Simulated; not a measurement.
Reactions of CH5FOSeSi (`OC(F)([SiH3])[SeH]`).

Program: an electronic-structure code. Geometries: PBE0-D4/def2-TZVP. ΔE: electronic, gas phase. CBS: MP2 limit from def2 TZ/QZ plus the TZ coupled-cluster correction, frozen cores. This one scheme is used for every species. DFT in def2-TZVPP. For Br, Ge, Se outer-core shells are correlated without core-valence functions, which leaves a few kJ/mol of doubt a bond. Scalar relativity is left out up to krypton. Each species was taken in one conformer, which may not be the lowest.

| reaction | ωB97X-V (kJ/mol) |
| --- | --- |
| `OC(F)([SiH3])[SeH]` + `CC[SiH3]` → `[SiH3]CC[SeH]` + `OC(F)[SiH3]` | -1 |
| `OC(F)([SiH3])[SeH]` + H₂Se → `[SeH][SeH]` + `OC(F)[SiH3]` | -45 |
| `OC(F)([SiH3])[SeH]` + `[OH][Al]([OH])[Br]` → `[OH][Al]([Br])[O][SiH3]` + `OC(F)[SeH]` | -138 |
| `OC(F)([SiH3])[SeH]` + H₂O → `OC(O)(F)[SiH3]` + H₂Se | -25 |
| `OC(F)([SiH3])[SeH]` + `F[SiH2][CH2][AlH2]` → `F[SiH]([SiH3])[CH2][AlH2]` + `OC(F)[SeH]` | -32 |
| `OC(F)([SiH3])[SeH]` + `CC(C)S` → `CC(C)S[SiH3]` + `OC(F)[SeH]` | -85 |
| `OC(F)([SiH3])[SeH]` + `C[SiH](F)Cl` → `C[Si](F)(Cl)[SeH]` + `OC(F)[SiH3]` | -108 |
| `OC(F)([SiH3])[SeH]` + `OC(O)O` → `OC(O)O[SiH3]` + `OC(F)[SeH]` | -117 |
| `OC(F)([SiH3])[SeH]` + GeH₄ → `[GeH3][SeH]` + `OC(F)[SiH3]` | -99 |
| `OC(F)([SiH3])[SeH]` + `CN[SiH2]Cl` → `[SiH3]CN[SiH2]Cl` + `OC(F)[SeH]` | -17 |

(1) Give the CCSD(T)/CBS values in the same order. (An estimate is asked.)

Largest T1 diagnostic: 0.013, for `OC(O)(F)[SiH3]`.

Answers

(1) The program gave: -2, -42, -137, -10, -28, -85, -109, -115, -98, -15 kJ/mol.

Wall-clock times of runs on species here (3 to 15 atoms): PBE0-D4/def2-TZVPP single point (23 runs), 0.2 to 12 s each on 2 to 4 threads, plus one NVIDIA H100 GPU for one of the runs; PBE0-D4/def2-TZVP vibrational analysis (17 runs), 0.8 s to 5.5 min each on 2 to 4 threads. They ran on various AMD EPYC and Arm Neoverse processors (where recorded). Some hosts and some GPUs were shared with other jobs. The program was a development build.
